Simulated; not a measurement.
Q: Species: Bk3+. Configuration: [Rn] 5f8 (the NIST ground configuration). All-electron calculation, Dirac Kohn-Sham, PBE, spin-unpolarised, spherical densities, point nucleus; open shells are shared between the two j in proportion to 2j + 1. Program: a radial shooting solver on a logarithmic mesh with Libxc functionals. Some entries of the table are withheld. Estimate them.

orbital     occ.  eigenvalue (eV)  r(max) (bohr)  <1/r> (bohr^-1)
1s1/2          2        -132039.0       0.007332            136.2
2s1/2          2        -25188.90        0.04463            34.81
2p1/2          2        -24318.30        0.03137            34.64
2p3/2          4        -19315.78        0.04098            24.24
3s1/2          2        -6485.513         0.1264            12.56
3p1/2          2        -6092.033         0.1167            12.44
3p3/2          4        -4923.168         0.1356            9.677
3d3/2          4        -4318.043            (1)            9.581
3d5/2          6        -4088.740            (2)            9.058
4s1/2          2        -1723.576            (3)            5.385
4p1/2          2        -1543.975         0.2762              (4)
4p3/2          4        -1231.133         0.3123              (5)
4d3/2          4        -950.8944         0.2993            4.144
4d5/2          6        -894.5606         0.3094            3.960
4f5/2          6        -525.4828         0.2599            3.713
4f7/2          8        -510.1555         0.2643            3.643
5s1/2          2        -413.0944         0.5750            2.426
5p1/2          2        -340.7351         0.5886            2.311
5p3/2          4        -262.0086         0.6615            1.953
5d3/2          4        -156.9493         0.7048            1.734
5d5/2          6        -145.2169         0.7279            1.662
6s1/2          2         -82.0027          1.208            1.022
6p1/2          2              (6)          1.309              (7)
6p3/2          4              (8)          1.508              (9)
5f5/2    3.42857         -32.4124         0.8824             (10)
5f7/2    4.57143         -30.8349         0.9000             (11)

A: 
(1) 3d3/2 r(max) (bohr): 0.1039
(2) 3d5/2 r(max) (bohr): 0.1088
(3) 4s1/2 r(max) (bohr): 0.2806
(4) 4p1/2 <1/r> (bohr^-1): 5.265
(5) 4p3/2 <1/r> (bohr^-1): 4.319
(6) 6p1/2 eigenvalue (eV): -60.4212
(7) 6p1/2 <1/r> (bohr^-1): 0.9105
(8) 6p3/2 eigenvalue (eV): -47.3994
(9) 6p3/2 <1/r> (bohr^-1): 0.7623
(10) 5f5/2 <1/r> (bohr^-1): 1.156
(11) 5f7/2 <1/r> (bohr^-1): 1.125

Run time: the run behind this needed 0.29 s of wall time on one thread (processor not recorded).
